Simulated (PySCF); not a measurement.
Excitations are Tamm–Dancoff values on a coarser integration grid. The basis has no diffuse functions, so Rydberg states are missing or too high.

**C₂H₄Si₂ (charge 0, multiplicity 1)**

Calculation: PySCF with PBE-D3(BJ)/def2-TZVP // PBE0-D4/def2-TZVP. In this run the bonds changed from the drawn structure C=C1[SiH]=[SiH]1.

The HOMO is -5.28 eV. The dipole moment is 0.85 D and the LUMO is -3.21 eV. The HOMO–LUMO gap is 2.06 eV and the S1 excitation (TDA) is 2.42 eV. The S1 oscillator strength is 0.014 and the T1 excitation (TDA) is 1.64 eV. The S1–T1 gap (TDA) is 0.78 eV, the vertical ionisation energy (Delta-SCF) comes out as 7.95 eV and the total energy comes out as -657.1291 Ha. The cost is very roughly 90 core-seconds.

Bonded distances (Å): C1–C2 1.327, C1–H5 1.088, C1–H6 1.087, C2–Si3 1.801, C2–Si4 1.944, Si3–Si4 2.263, Si3–H7 1.494, Si3–H8 1.673, Si4–H8 1.694. Angles (°): C2–C1–H5 122.0, C2–C1–H6 122.2, H5–C1–H6 115.8, C1–C2–Si3 150.7, C1–C2–Si4 132.6, Si3–C2–Si4 74.3, C2–Si3–Si4 55.8, C2–Si3–H7 129.6, C2–Si3–H8 86.7, Si4–Si3–H7 147.7, Si4–Si3–H8 48.2, H7–Si3–H8 99.8, C2–Si4–Si3 50.0, C2–Si4–H8 81.7, Si3–Si4–H8 47.4, Si3–H8–Si4 84.5.
Charge 0, spin multiplicity 1.
